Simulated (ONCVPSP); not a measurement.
**How hard is this cerium ONCV potential?**

```
Element                 : cerium
Generator               : ONCVPSP 4.0.1
Type                    : optimised norm-conserving Vanderbilt (ONCV)
Functional              : PBE
Relativity              : non-relativistic
Frozen core             : [Kr] 4d10
Valence charge          : 12
Reference configuration : 4f1 5s2 5p6 5d1 6s2
Partial waves           : 5s+6s: rc 2.70 bohr, ncon 4, nbas 9, qcut 5 1/bohr, 2 projectors; 5p: rc 2.20 bohr, ncon 5, nbas 10, qcut 5.9 1/bohr, 2 projectors, debl 2.1 Ha; 5d: rc 3.95 bohr, ncon 4, nbas 9, qcut 4.1 1/bohr, 1 projector; 4f: rc 1.55 bohr, ncon 4, nbas 9, qcut 10 1/bohr, 2 projectors, debl 2.6 Ha
Local potential         : polynomial inside 1.00 bohr (lpopt 5, dvloc0 4 Ha)
Core correction         : Teter function, fcfact 4, rcfact 1.75
```

**Question.** For each optimised wave give the share of its norm inside rc, the residual kinetic energy above qcut (Ha) and the cutoffs (Ha) for errors of 10, 1, 0.1 and 0.01 mHa per electron.

**Answer.**

| wave | norm inside rc | residual KE | 10 mHa | 1 mHa | 0.1 mHa | 0.01 mHa |
| --- | --- | --- | --- | --- | --- | --- |
| 5s | 0.969 | 2.2e-07 | 5.2 | 7.6 | 9.2 | 10.6 |
| 6s | 0.085 | 3.4e-07 | 2.6 | 6.9 | 8.9 | 10.5 |
| 5p | 0.782 | 1.6e-05 | 8.9 | 12.7 | 15.5 | 21.6 |
| p projector 2 | 0.107 | 3.6e-05 | 9.1 | 13.3 | 16.3 | 24.9 |
| 5d | 0.842 | 7.2e-08 | 3.9 | 5.2 | 6.2 | 6.9 |
| 4f | 0.852 | 1.8e-04 | 40.6 | 46.2 | 62.4 | 147.5 |
| f projector 2 | 0.113 | 7.8e-04 | 42.1 | 49.3 | 124.3 | 181.0 |

The occupied waves need 46 Ha and 62 Ha for 1 and 0.1 mHa. Note: ghosts flagged at negative energy: s at -173.1 eV; GHOST(+) flagged for p at 48.5 eV, d at 58.2 eV. A true bound ghost makes a file unfit for plane-wave use.

Time and hardware: the ONCVPSP run behind this took 5 s on one thread (processor not recorded).
